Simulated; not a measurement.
Reactions of CH$_{8}$AlNOSi, SMILES `[OH][AlH][CH2]N[SiH3]`.

Gas-phase electronic energies from the program, PBE0-D4/def2-TZVP geometries. CCSD(T)/CBS adds triple-zeta CCSD(T) − MP2 to the extrapolated MP2 energy (def2 sets, frozen cores). This one scheme is used for every species. Functionals use def2-TZVPP. For Se outer-core shells are correlated without core-valence functions, which leaves a few kJ/mol of doubt a bond. Scalar relativity is left out up to krypton. Each species was taken in one conformer, which may not be the lowest.

| reaction | CCSD(T)/CBS(def2) (kJ/mol) |
| --- | --- |
| `[OH][AlH][CH2]N[SiH3]` + `O[CH2][Zn][F]` → `[OH][AlH][Zn][F]` + `OCCN[SiH3]` | ? |
| `[OH][AlH][CH2]N[SiH3]` + `C[SiH](O)F` → `C[Si](O)(F)[AlH][OH]` + `CN[SiH3]` | 7 |
| `[OH][AlH][CH2]N[SiH3]` + H–F → `FCN[SiH3]` + `[OH][AlH2]` | 41 |
| `[OH][AlH][CH2]N[SiH3]` + NH₃ → `[NH2][AlH][OH]` + `CN[SiH3]` | ? |
| `[OH][AlH][CH2]N[SiH3]` + `C[SeH]` → `C[Se][AlH][OH]` + `CN[SiH3]` | -131 |
| `[OH][AlH][CH2]N[SiH3]` + `COCF` → `[OH][AlH][O]CF` + `CCN[SiH3]` | -206 |
| `[OH][AlH][CH2]N[SiH3]` + H₂ → `[CH3][AlH][OH]` + `N[SiH3]` | -115 |
| `[OH][AlH][CH2]N[SiH3]` + `CCF` → `[OH][AlH][CH2]F` + `CCN[SiH3]` | 20 |

Fill in the missing values. (Best estimate.)

Computed: `[OH][AlH][CH2]N[SiH3]` + `O[CH2][Zn][F]` → `[OH][AlH][Zn][F]` + `OCCN[SiH3]`: -77.2 kJ/mol; `[OH][AlH][CH2]N[SiH3]` + NH₃ → `[NH2][AlH][OH]` + `CN[SiH3]`: -103.9 kJ/mol.

Largest T1 diagnostic: 0.016, for `[OH][AlH][Zn][F]`.

Wall times of runs on species here (2 to 14 atoms): PBE0-D4/def2-TZVPP single point (22 runs), 0.05 to 10 s each on 2 to 4 threads, plus one NVIDIA H100 GPU for one of the runs; PBE0-D4/def2-TZVP vibrational analysis (19 runs), 0.15 s to 5 min each on 2 to 4 threads. They ran on various AMD EPYC and Arm Neoverse processors (where recorded). Some hosts and some GPUs were shared with other jobs. The program was a development build.
